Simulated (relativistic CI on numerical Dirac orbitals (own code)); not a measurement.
**Inner-shell lines of Hg60+**

Method of calculation: Dirac-Coulomb-Breit CI, separate exchange-only KLI orbitals for each configuration, a model potential for QED, valence Slater integrals scaled by 0.9 (own radial code, finite nucleus).

Configuration list (outside the closed core 1s2 2p6 3s2 3p6): 2s²3d², 2s3d²4p. Levels of other configurations are missing.

The table holds the strongest lines. The upper levels have an inner-shell vacancy. Auger decay, open to those above the ionisation limit, is not computed, and radiative decays to configurations outside the model are missing too. Absolute energies can be off by a few tenths of a per cent, and at this charge the scaling can make term splittings too narrow, so close lines can change order. LS names give the leading component, which can be well under half, for lower levels too. Brackets number the levels in order of energy.

```csv
λ (Å),Upper,Lower,A (s⁻¹),gA (s⁻¹)
0.802261,2s3d²4p ⁵G°4 [16],2s²3d² ³F3 [3],1.72e+14,1.55e+15
0.802234,2s3d²4p ³G°3 [12],2s²3d² ³F2 [1],1.83e+14,1.28e+15
0.802213,2s3d²4p ³G°5 [22],2s²3d² ¹G4 [5],1.81e+14,1.99e+15
0.8021,2s3d²4p ⁵D°4 [42],2s²3d² ³F4 [7],8.40e+13,7.56e+14
0.802073,2s3d²4p ³F°4 [23],2s²3d² ¹G4 [5],8.86e+13,7.98e+14
0.802045,2s3d²4p ³G°5 [43],2s²3d² ³F4 [7],1.82e+14,2.00e+15
0.801912,2s3d²4p ³F°3 [19],2s²3d² ³F3 [3],1.07e+14,7.51e+14
0.801888,2s3d²4p ³G°3 [24],2s²3d² ³P2 [4],1.09e+14,7.62e+14
0.80186,2s3d²4p ³D°3 [45],2s²3d² ¹D2 [8],1.85e+14,1.29e+15
0.801683,2s3d²4p ³H°4 [26],2s²3d² ¹G4 [5],1.03e+14,9.29e+14
0.801534,2s3d²4p ³G°3 [29],2s²3d² ¹G4 [5],1.68e+14,1.17e+15
0.801117,2s3d²4p ³D°3 [46],2s²3d² ³F4 [7],1.82e+14,1.27e+15
0.801064,2s3d²4p ³G°4 [47],2s²3d² ³F4 [7],1.05e+14,9.48e+14
0.792686,2s3d²4p ³G°3 [35],2s²3d² ³F2 [1],1.02e+14,7.15e+14
0.792554,2s3d²4p ⁵F°5 [82],2s²3d² ³F4 [7],8.09e+13,8.90e+14
0.792549,2s3d²4p ³G°5 [62],2s²3d² ¹G4 [5],8.27e+13,9.09e+14
0.792533,2s3d²4p ³F°3 [54],2s²3d² ³F3 [3],1.32e+14,9.23e+14
0.792526,2s3d²4p ³F°4 [63],2s²3d² ¹G4 [5],9.82e+13,8.84e+14
0.792422,2s3d²4p ³D°1 [41],2s²3d² ³P0 [2],2.55e+14,7.66e+14
0.792421,2s3d²4p ³D°2 [55],2s²3d² ³F3 [3],1.58e+14,7.90e+14
0.792407,2s3d²4p ³F°2 [37],2s²3d² ³F2 [1],2.20e+14,1.10e+15
0.792377,2s3d²4p ³G°3 [38],2s²3d² ³F2 [1],1.57e+14,1.10e+15
0.792363,2s3d²4p ³D°1 [39],2s²3d² ³F2 [1],2.29e+14,6.86e+14
0.792342,2s3d²4p ³F°4 [84],2s²3d² ³F4 [7],1.57e+14,1.42e+15
0.792332,2s3d²4p ³G°4 [56],2s²3d² ³F3 [3],1.27e+14,1.14e+15
0.792249,2s3d²4p ³D°3 [85],2s²3d² ³F4 [7],1.85e+14,1.30e+15
0.79212,2s3d²4p ¹F°3 [71],2s²3d² ¹G4 [5],2.15e+14,1.51e+15
0.792101,2s3d²4p ³P°2 [89],2s²3d² ¹D2 [8],2.00e+14,1.00e+15
0.792086,2s3d²4p ³D°2 [70],2s²3d² ³P2 [4],1.51e+14,7.55e+14
0.79205,2s3d²4p ¹G°4 [74],2s²3d² ¹G4 [5],1.12e+14,1.01e+15
0.791919,2s3d²4p ³H°5 [75],2s²3d² ¹G4 [5],1.81e+14,1.99e+15
0.791916,2s3d²4p ¹P°1 [99],2s²3d² ¹S0 [9],2.55e+14,7.66e+14
0.791682,2s3d²4p ³D°3 [95],2s²3d² ¹D2 [8],1.43e+14,1.00e+15
0.791561,2s3d²4p ³F°4 [90],2s²3d² ³F4 [7],9.84e+13,8.86e+14
0.791536,2s3d²4p ³G°5 [91],2s²3d² ³F4 [7],1.83e+14,2.02e+15
```

Timing: the calculation behind this took 0.29 s on one thread (processor not recorded).
